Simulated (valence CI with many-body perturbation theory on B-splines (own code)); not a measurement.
## Fl107+: calculated level list

Level of theory: relativistic CI+MBPT: five valence electrons over a frozen Dirac-Fock core [He], radial functions for each j: 11 s, 11 p, 10 d, 8 f, 5 g, 2 h, with the one-electron correlation potential Σ1 (screened to all orders), the two-electron term Σ2, the three-electron term Σ3, Breit, model QED; selected single and double excitations, second order for the rest, scaled by the run's own slope (own B-spline code, finite nucleus).

No measured spectrum was set against this ion. As an estimate, large intervals hold to a few tenths of a per cent, small ones and those within an open d or f shell to about a per cent. Among the levels kept, up to 5100 cm⁻¹ of a level comes from second order outside the variational space, and about a tenth of that is noise between levels of different J, which matters for small intervals. The start configuration was taken from a lighter ion of the sequence.

Levels 1 to 45 of 109, with energies above the lowest level, (2s^2 2p1/2^2 2p3/2) J=3/2. "Leading %" is the weight of the configuration and term that name the level; weights of strongly mixed levels are sums over their largest components and can fall short. In the jj column 3d3/2^4 stands for four electrons in 3d with j = 3/2. Lifetimes count E1, E2, E3, M1 and M2 decay at the calculated energies, and are blank where another channel may lead or the interval is too uncertain; long ones can be off by a factor of two.

```csv
No.,Configuration,Term,J,E (× 10³ cm⁻¹),Leading %,g,Lifetime,Leading jj
1,2s²2p³,²P°,3/2,0.00,50,1.247,,2s^2 2p1/2^2 2p3/2 (100 %)
2,2s²2p³,⁴S°,3/2,99445,56,1.390,71.0 fs,2s^2 2p1/2 2p3/2^2 (100 %)
3,2s²2p³,²D°,5/2,99522,100,1.099,340 fs,2s^2 2p1/2 2p3/2^2 (100 %)
4,2s²2p³,²P°,1/2,100490,100,0.516,132 fs,2s^2 2p1/2 2p3/2^2 (100 %)
5,2s2p⁴,⁴P,5/2,104280,67,1.370,2.67 fs,2s 2p1/2^2 2p3/2^2 (100 %)
6,2s2p⁴,²S,1/2,105970,66,1.867,827 as,2s 2p1/2^2 2p3/2^2 (100 %)
7,2s2p⁴,²P,3/2,106000,55,1.122,423 as,2s 2p1/2^2 2p3/2^2 (100 %)
8,2s²2p²3s,⁴P,1/2,157370,45,1.946,415 as,2s^2 2p1/2^2 3s (100 %)
9,2s²2p²3p,²P°,1/2,158860,48,0.605,28.1 fs,2s^2 2p1/2^2 3p1/2 (100 %)
10,2s²2p²3p,²P°,3/2,188230,37,1.295,4.76 fs,2s^2 2p1/2^2 3p3/2 (100 %)
11,2s²2p²3d,²D,3/2,189420,44,0.759,608 as,2s^2 2p1/2^2 3d3/2 (100 %)
12,2s²2p²3d,²D,5/2,195150,38,1.165,113 as,2s^2 2p1/2^2 3d5/2 (100 %)
13,2s²2p³,²P°,3/2,200680,50,1.242,22.7 fs,2s^2 2p3/2^3 (99 %)
14,2s2p⁴,⁴P,3/2,204510,88,1.552,842 as,2s 2p1/2 2p3/2^3 (100 %)
15,2s2p⁴,²D,5/2,204770,67,1.219,855 as,2s 2p1/2 2p3/2^3 (100 %)
16,2s2p⁴,²D,3/2,206040,59,0.921,359 as,2s 2p1/2 2p3/2^3 (100 %)
17,2s2p⁴,²P,1/2,206080,66,1.289,356 as,2s 2p1/2 2p3/2^3 (100 %)
18,2p⁵,²P°,3/2,211480,99,1.245,287 as,2p1/2^2 2p3/2^3 (99 %)
19,2s²2p²4s,⁴P,1/2,242680,45,1.972,631 as,2s^2 2p1/2^2 4s (100 %)
20,2s²2p²4p,²P°,1/2,243230,48,0.633,1.01 fs,2s^2 2p1/2^2 4p1/2 (100 %)
21,2s²2p²4p,²P°,3/2,255290,37,1.312,4.22 fs,2s^2 2p1/2^2 4p3/2 (100 %)
22,2s²2p²4d,²D,3/2,255770,44,0.777,828 as,2s^2 2p1/2^2 4d3/2 (100 %)
23,2s²2p²3s,⁴P,3/2,257300,88,1.608,724 as,2s^2 2p1/2 2p3/2 3s (100 %)
24,2s²2p²3s,²D,5/2,257360,66,1.239,608 as,2s^2 2p1/2 2p3/2 3s (100 %)
25,2s²2p²3s,²P,1/2,257450,67,1.252,315 as,2s^2 2p1/2 2p3/2 3s (100 %)
26,2s²2p²3s,²D,3/2,257510,64,0.877,330 as,2s^2 2p1/2 2p3/2 3s (100 %)
27,2s²2p²4d,²D,5/2,258220,38,1.180,267 as,2s^2 2p1/2^2 4d5/2 (100 %)
28,2s²2p²4f,²F°,5/2,258380,42,0.838,494 as,2s^2 2p1/2^2 4f5/2 (98 %)
29,2s²2p²3p,⁴P°,1/2,258680,50,1.696,29.6 fs,2s^2 2p1/2 2p3/2 3p1/2 (100 %)
30,2s²2p²3p,⁴D°,3/2,258690,52,1.063,30.3 fs,2s^2 2p1/2 2p3/2 3p1/2 (100 %)
31,2s²2p²3p,²F°,5/2,258710,51,0.971,15.5 fs,2s^2 2p1/2 2p3/2 3p1/2 (98 %)
32,2s²2p²4f,²F°,7/2,259480,39,1.123,511 as,2s^2 2p1/2^2 4f7/2 (100 %)
33,2s²2p²3p,²P°,3/2,259760,43,1.244,11.8 fs,2s^2 2p1/2 2p3/2 3p1/2 (98 %)
34,2s2p³3s,⁴P°,5/2,261590,50,1.511,820 as,2s 2p1/2^2 2p3/2 3s (100 %)
35,2s2p³3s,²P°,3/2,262130,35,1.343,344 as,2s 2p1/2^2 2p3/2 3s (99 %)
36,2s2p³3s,²P°,1/2,263120,44,0.800,227 as,2s 2p1/2^2 2p3/2 3s (100 %)
37,2s2p³3p,²D,5/2,263140,28,1.244,233 as,2s 2p1/2^2 2p3/2 3p1/2 (100 %)
38,2s2p³3p,⁴P,3/2,263220,30,1.566,581 as,2s 2p1/2^2 2p3/2 3p1/2 (100 %)
39,2s2p³3s,²P°,3/2,263370,41,1.324,380 as,2s 2p1/2^2 2p3/2 3s (99 %)
40,2s2p³3p,²P,1/2,264560,37,1.244,172 as,2s 2p1/2^2 2p3/2 3p1/2 (100 %)
41,2s2p³3p,²D,3/2,264570,37,0.923,243 as,2s 2p1/2^2 2p3/2 3p1/2 (100 %)
42,2s²2p²5s,⁴P,1/2,280000,45,1.983,1.07 fs,2s^2 2p1/2^2 5s (100 %)
43,2s²2p²5p,²P°,1/2,280260,48,0.646,1.38 fs,2s^2 2p1/2^2 5p1/2 (100 %)
44,2s²2p²5p,²P°,3/2,286290,37,1.320,5.30 fs,2s^2 2p1/2^2 5p3/2 (100 %)
45,2s²2p²5d,²D,3/2,286490,44,0.785,1.38 fs,2s^2 2p1/2^2 5d3/2 (100 %)
```

The ionisation energy to 2s²2p² ³P0 of the next ion comes out as 42190 eV. All 109 levels together are meant to be complete up to 313010 × 10³ cm⁻¹.

Cost: a run of the calculation behind this needed 74 s (wall time) on one thread of Arm Neoverse V1. The host was shared with other jobs.
